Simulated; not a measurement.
The numbers below are computed, except where a source is named.
All-electron atom: Fm II in [Rn] 5f11 7s2 (not the ground configuration). Level of theory: scalar-relativistic Kohn-Sham, PBE, spin-polarised, spherical densities, finite nucleus; open shells are filled with parallel spins first (spin-orbit coupling, left out, can overturn this in heavy ions); Fermi nuclear charge, rms radius 5.89 fm (estimated from 0.836 A^(1/3) + 0.57 fm) (a radial shooting solver on a logarithmic mesh with Libxc functionals).

Normalised radial functions P(r) = r R(r), r in bohr:

```
   r/bohr * 6s down, o 6p up (the largest magnitude, 1.09, reaches the edge; | marks zero, & curves that meet)
 0.000689                             o *
0.0008021                             o *
0.0009413                             o *
 0.001105                             o *
 0.001296                             o  *
 0.001509                             o  *
 0.001771                             o  *
 0.002078                             o  *
 0.002439                             o  *
 0.002839                             o   *
 0.003332                             o   *
  0.00391                             |o  *
 0.004588                             |o  *
 0.005341                             |o  *
 0.006268                             |o *
 0.007356                             | o*
 0.008632                             | &
  0.01005                             | &
  0.01179                             |* o
  0.01384                             *  o
  0.01624                           * |   o
  0.01906                          *  |   o
  0.02219                         *   |   o
  0.02604                        *    |   o
  0.03055                        *    |   o
  0.03585                        *    |   o
  0.04174                         *   |  o
  0.04898                           * |o
  0.05748                            o|*
  0.06746                          o  |   *
  0.07853                        o    |     *
  0.09216                       o     |       *
   0.1081                       o     |      *
   0.1269                         o   |   *
   0.1477                            *o
   0.1734                      *      |   o
   0.2035                   *         |      o
   0.2388                   *         |       o
    0.278                        *    |      o
   0.3262                             | o*
   0.3828                        o    |          *
   0.4492                   o         |              *
   0.5271                 o           |            *
   0.6137                   o         |    *
   0.7202                       *  o  |
   0.8451           *                 |     o
   0.9918    *                        |              o
    1.155  *                          |                    o
    1.355     *                       |                       o
     1.59          *                  |                     o
    1.866                 *           |                 o
    2.172                      *      |            o
    2.549                         *   |        o
    2.991                           * |    o
     3.51                            *| o
    4.087                             *o
    4.796                             &
    5.628                             &
    6.604                             &
    7.689                             &
    9.023                             &
    10.59                             &
```

6s down: eigenvalue -71.238 eV, 5 radial nodes at r = 0.0131, 0.0551, 0.142, 0.311, 0.661 bohr, <r> = 1.24 bohr, 90 % of the charge inside 1.77 bohr. 6p up: eigenvalue -36.663 eV, 4 radial nodes at r = 0.0532, 0.151, 0.342, 0.759 bohr, <r> = 1.56 bohr, 90 % of the charge inside 2.26 bohr.

Run time: the calculation behind this took 0.47 s of wall time on one thread (processor not recorded).
